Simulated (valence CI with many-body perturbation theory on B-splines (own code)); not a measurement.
**Forbidden lines of Th LXXVII**

Method: relativistic CI+MBPT: four valence electrons over a frozen Dirac-Fock core [Ne], radial functions for each j: 11 s, 11 p, 10 d, 8 f, 5 g, 2 h, with the one-electron correlation potential Σ1 (screened to all orders), the two-electron term Σ2, the three-electron term Σ3, Breit, model QED; selected single and double excitations, second order for the rest, scaled by the run's own slope (own B-spline code, finite nucleus).

The last digits are not significant, and no measured levels were compared; by estimate large intervals hold to a few tenths of a per cent, small ones and those within an open d or f shell to about a per cent. Among the levels kept, up to 600 cm⁻¹ of a level comes from second order outside the variational space, and about a tenth of that is noise between levels of different J, which matters for small intervals.

Lines 1 to 14 of 14 in falling wavelength, among levels below 274.07 Ry, chosen from the decays that carry over 1 % of a level's rate. Wavelengths and rates use the calculated energies. Electric multipoles are in the length gauge, E1 and E2 with the static RPA response of the core. Weak lines are less certain than strong ones. Lines between different terms over intervals too small for the method are left out, as are lines whose strength nearly cancels.

Levels are named by their leading jj configuration (3d3/2^4 stands for four electrons in 3d with j = 3/2), which in mixed levels can hold well under half, so a name can repeat and another be missing. Letters in brackets count levels of one name in rising energy.

| λ vac (nm) | Upper | Lower | Type | A (s⁻¹) | Branch % |
| --- | --- | --- | --- | --- | --- |
| 1.425 | (3s 3p1/2 3p3/2 3d5/2) J=4 [a] | (3s 3p1/2^2 3d5/2) J=3 | M1 | 3.70e+09 | 5.7 |
| 1.392 | (3s 3p1/2 3p3/2 3d3/2) J=0 [a] | (3s 3p1/2^2 3d3/2) J=1 | M1 | 3.70e+09 | 1.9 |
| 1.363 | (3s^2 3p3/2 3d5/2) J=4 | (3s^2 3p1/2 3d5/2) J=3 | M1 | 3.58e+09 | 42.8 |
| 1.359 | (3s^2 3p3/2 3d5/2) J=4 | (3s^2 3p1/2 3d5/2) J=2 | E2 | 1.44e+08 | 1.7 |
| 1.347 | (3s^2 3p1/2 3p3/2) J=1 | (3s^2 3p1/2^2) J=0 | M1 | 4.67e+09 | 100.0 |
| 1.332 | (3s^2 3p3/2^2) J=2 | (3s^2 3p1/2 3p3/2) J=2 | M1 | 3.60e+09 | 16.3 |
| 1.332 | (3s^2 3p3/2^2) J=2 | (3s^2 3p1/2 3p3/2) J=2 | E2 | 3.61e+08 | 1.6 |
| 1.331 | (3s^2 3p1/2 3p3/2) J=2 | (3s^2 3p1/2^2) J=0 | E2 | 2.04e+08 | 100.0 |
| 1.316 | (3s^2 3p3/2^2) J=2 | (3s^2 3p1/2 3p3/2) J=1 | M1 | 3.62e+09 | 16.4 |
| 1.296 | (3s^2 3p3/2^2) J=0 | (3s^2 3p1/2 3p3/2) J=2 | E2 | 5.78e+08 | 3.4 |
| 1.281 | (3s^2 3p3/2^2) J=0 | (3s^2 3p1/2 3p3/2) J=1 | M1 | 7.70e+09 | 45.9 |
| 0.8633 | (3s 3p1/2 3p3/2 3d3/2) J=4 | (3s^2 3p1/2 3p3/2) J=2 | E2 | 1.06e+09 | 1.3 |
| 0.8527 | (3s 3p1/2^2 3d3/2) J=2 | (3s^2 3p1/2^2) J=0 | E2 | 1.40e+09 | 1.5 |
| 0.8286 | (3p1/2^2 3d3/2^2) J=0 | (3s 3p1/2^2 3d3/2) J=2 | E2 | 4.71e+09 | 1.5 |

Cost: the run behind this took 3.5 min of wall time on one thread of Arm Neoverse N1. The host was shared, so the time is rough.
